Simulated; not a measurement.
Gas-phase electronic energies from the program, PBE0-D4/def2-TZVP geometries. CCSD(T)/CBS adds triple-zeta CCSD(T) − MP2 to the extrapolated MP2 energy (def2 sets, frozen cores). Functionals use def2-TZVPP. Each species was taken in one conformer, which may not be the lowest.

Consider the formal exchange of groups at a B–O bond: `COB[SiH2][SiH3]` + `FC[SiH3]` → `[SiH3]B[SiH2][SiH3]` + `COCF`.

`COB[SiH2][SiH3]`:

Z-matrix (Å, degrees):
```
C
O 1 1.416
H 1 1.093 2 111.1
H 1 1.091 2 108.7 3 -120.8
H 1 1.091 2 108.7 3 120.9
B 2 1.340 1 122.6 3 0.4
Si 6 2.021 2 118.6 1 177.4
H 6 1.208 2 119.1 1 -0.1
Si 7 2.344 6 108.4 2 -98.0
H 7 1.491 6 113.2 2 22.2
H 7 1.492 6 111.1 2 144.3
H 9 1.488 7 111.6 6 -179.5
H 9 1.489 7 110.3 6 60.1
H 9 1.489 7 110.3 6 -59.1
```

`FC[SiH3]`:

Cartesian coordinates in Å:
```
F -0.829 -1.397 -1.051
C -0.759 -0.083 -0.602
Si 0.707 0.135 0.578
H -1.705 0.159 -0.106
H -0.665 0.572 -1.475
H 0.728 1.555 1.022
H 1.976 -0.187 -0.123
H 0.547 -0.753 1.757
```

`[SiH3]B[SiH2][SiH3]`:

Cartesian coordinates in Å:
```
Si -1.592 -1.106 -1.285
B -1.188 -0.190 0.452
Si 0.586 -0.334 1.310
Si 1.667 1.435 0.180
H -2.336 -0.246 -2.247
H -2.468 -2.266 -0.933
H -0.383 -1.642 -1.968
H -2.012 0.536 0.928
H 1.344 -1.574 0.984
H 0.671 -0.066 2.772
H 3.093 1.500 0.596
H 1.605 1.220 -1.290
H 1.013 2.732 0.499
```

`COCF`:

```xyz
9

C    -0.191   -0.072   -1.156
O     0.761    0.254   -0.163
C     0.286    0.165    1.111
F     0.063   -1.151    1.475
H    -1.094    0.542   -1.045
H     0.270    0.140   -2.119
H    -0.467   -1.128   -1.110
H    -0.677    0.682    1.230
H     1.049    0.569    1.778
```

CCSD(T)/CBS gives +39.4 kcal/mol.

Q: Another level gave +37.6 kcal/mol. Which?
A. PBE-D4/def2-TZVPP
B. r2SCAN/def2-TZVPP
C. CCSD/def2-TZVPP
D. SCS-MP2/def2-TZVPP

A: B. r2SCAN 37.6, SCS-MP2/def2-TZVPP 40.7, CCSD/def2-TZVPP 38.9, PBE-D4 36.6 kcal/mol.

Largest T1 diagnostic among the species: 0.015.

The D4 term adds −1.2 kcal/mol with B3LYP and −0.7 kcal/mol with PBE0; it sums over pairs of atoms, weighted by their polarisabilities, and B3LYP, whose exchange is more repulsive, gets the larger term.

B3LYP here is the variant with VWN-RPA as its local correlation; programs differ in this.

CCSD(T)/CBS has its own doubt, a few kJ/mol and more with outer-core shells, so smaller differences from it don't rank the levels.

Wall times of runs on species here (8 to 14 atoms): PBE-D4/def2-TZVPP single point (4 runs), 1.3 to 3 s each; PBE0-D4/def2-TZVPP single point (4 runs), 1.4 to 4.1 s each; PBE0-D4/def2-TZVP relaxation (4 runs), 11 to 54 s each; PBE0-D4/def2-TZVP vibrational analysis (2 runs), 52 to 55 s each; CCSD(T)/def2-TZVPP single point (4 runs), 23 s to 16 min each. They ran on 2 to 4 threads of Arm Neoverse V1 or Arm Neoverse V2. The hosts were shared, and the program was a development build.
